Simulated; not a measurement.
Es4+, configuration [Xe] 4f14 5d10 5f10 6s1 6p6 (not the ground configuration).

Method: scalar-relativistic Kohn-Sham, LDA (Slater exchange, Perdew-Wang correlation), spin-polarised, spherical densities, finite nucleus; open shells are filled with parallel spins first (spin-orbit coupling, left out, can overturn this in heavy ions); Fermi nuclear charge, rms radius 5.85 fm (estimated from 0.836 A^(1/3) + 0.57 fm); computed with a radial shooting solver on a logarithmic mesh with Libxc functionals.

Energy parts (hartree):
| part | energy |
|---|---|
| total | -33773.2423 |
| kinetic | 41025.7530 |
| electron-nucleus | -86562.2921 |
| Hartree | 12285.7789 |
| exchange-correlation | -522.4821 |

Orbitals (lengths in bohr, moments of r in powers of bohr; <r^-3> diverges for s and p1/2; r(90%) holds 90 % of the orbital's charge):
orbital  occ.  eigenvalue (hartree)  r(90%)       <r^4>  <r^-3>
1s up       1             -5105.748  0.0228   1.315e-07       -
1s down     1             -5105.744  0.0228   1.315e-07       -
2s up       1             -984.0373  0.0803  0.00001732       -
2s down     1             -984.0337  0.0803  0.00001732       -
2p up       3             -795.4592  0.0799  0.00001708   65280
2p down     3             -795.4558  0.0799  0.00001708   65280
3s up       1             -255.4315   0.195   0.0006091       -
3s down     1             -255.4085   0.195   0.0006091       -
3p up       3             -203.9563   0.207   0.0007711   16300
3p down     3             -203.9323   0.207   0.0007711   16300
3d up       5             -164.1261   0.195   0.0006018    1685
3d down     5             -164.1061   0.195   0.0006017    1685
4s up       1             -68.98479   0.406     0.01187       -
4s down     1             -68.96640   0.406     0.01186       -
4p up       3             -52.21521   0.446     0.01715    4456
4p down     3             -52.19757   0.446     0.01714    4456
4d up       5             -37.05911   0.472     0.02109   425.9
4d down     5             -37.03975   0.472     0.02106   426.0
4f up       7             -21.62316   0.476     0.02167   98.00
4f down     7             -21.59778   0.476     0.02161   98.02
5s up       1             -17.13780   0.814      0.1943       -
5s down     1             -17.06680   0.813      0.1933       -
5p up       3             -11.76030   0.930      0.3289    1147
5p down     3             -11.67314   0.928      0.3267    1153
5d up       5              -6.59145    1.10      0.6306   91.92
5d down     5              -6.48986    1.10      0.6272   92.53
5f up       7              -1.87216    1.65       3.288   11.65
5f down     3              -1.76630    1.68       3.550   11.57
6s up       1              -3.81243    1.76       4.232       -
6s down     0              -3.70886    1.78       4.362       -
6p up       3              -2.48606    2.18       9.727   198.2
6p down     3              -2.40832    2.21       10.28   190.5

The highest occupied level is 5f down at -48.063 eV. The configuration is held as typed, so some empty levels lie below it. Spin moment in Bohr magnetons: 5. The electron density at the nucleus is 1.25e+07 e/bohr^3 (large components only).

Cost: the run behind this took 0.25 s on one thread (processor not recorded).
